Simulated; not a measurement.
Mo(CtBu)(OMe)3 (C8H18MoO3), relaxed as a singlet with RKS PBE-D4/def2-SVP, starting from the GFN2-xTB geometry. Force threshold 0.03 eV/Å.

In the def2 sets Mo takes a core potential; there is no spin–orbit coupling. The restricted singlet is unstable towards broken spin symmetry in Hartree–Fock (as tested in another run); at PBE-D4/def2-SVP this wasn't settled.

Start:

```xyz
30

Mo    0.9259   -1.3120   -0.4985
C    -0.0978    0.1032    0.0156
C    -0.8923    1.2452    0.4665
C    -2.3901    0.9182    0.3564
C    -0.5497    1.5618    1.9312
C    -0.5775    2.4728   -0.4035
H    -2.6446    0.6824   -0.6738
H    -2.9917    1.7642    0.6847
H    -2.6284    0.0552    0.9731
H    -1.1353    2.4072    2.2883
H     0.5072    1.8001    2.0215
H    -0.7589    0.6969    2.5558
H    -0.8319    2.2690   -1.4406
H     0.4839    2.7021   -0.3512
H    -1.1443    3.3383   -0.0644
O     0.4061   -2.7567    0.5259
C    -0.4453   -3.1874    1.5323
H     0.1383   -3.5035    2.4098
H    -1.0421   -4.0422    1.1811
H    -1.1236   -2.3666    1.8238
O     2.6843   -0.8467   -0.1897
C     3.5284    0.1505    0.2752
H     4.2900    0.3837   -0.4835
H     4.0367   -0.1828    1.1924
H     2.9441    1.0611    0.4947
O     0.5731   -1.5578   -2.2999
C    -0.1665   -1.0642   -3.3649
H    -0.8140   -1.8551   -3.7723
H     0.5077   -0.7165   -4.1617
H    -0.7919   -0.2207   -3.0242
```

| step | energy (eV) | largest force component (eV/Å) | SCF passes |
| --- | --- | --- | --- |
| 1 | -16560.9210 | 3.284 | 26 |
| 2 | -16561.2084 | 0.925 | 23 |
| 3 | -16561.2630 | 0.167 | 24 |
| 4 | -16561.2753 | 0.086 | 22 |
| 5 | -16561.2774 | 0.044 | 23 |
| 6 | -16561.2777 | 0.026 | 24 |

Force components are those of the run's own axes.

End:

```xyz
30

Mo    0.989   -1.395   -0.542
C     0.023   -0.038   -0.018
C    -0.800    1.127    0.433
C    -2.299    0.773    0.296
C    -0.470    1.440    1.910
C    -0.471    2.354   -0.448
H    -2.557    0.531   -0.755
H    -2.930    1.628    0.620
H    -2.560   -0.105    0.920
H    -1.075    2.300    2.268
H     0.601    1.696    2.033
H    -0.688    0.569    2.560
H    -0.699    2.152   -1.514
H     0.603    2.619   -0.376
H    -1.068    3.233   -0.126
O     0.409   -2.837    0.535
C    -0.525   -3.025    1.566
H    -0.010   -3.360    2.495
H    -1.258   -3.813    1.280
H    -1.084   -2.088    1.792
O     2.773   -0.865   -0.214
C     3.418    0.266    0.315
H     4.151    0.666   -0.421
H     3.976   -0.007    1.238
H     2.693    1.073    0.567
O     0.575   -1.596   -2.376
C    -0.257   -0.954   -3.308
H    -0.980   -1.682   -3.741
H     0.351   -0.540   -4.144
H    -0.831   -0.121   -2.843
```

By distances, no bond broke or formed. The bond that changes most is Mo1–C2, from 1.82 to 1.75 Å (atoms count from 1).

No frequencies were taken in this run, so the end may be a saddle point.

It took 28 s on 4 threads of Arm Neoverse V2 on a shared host.
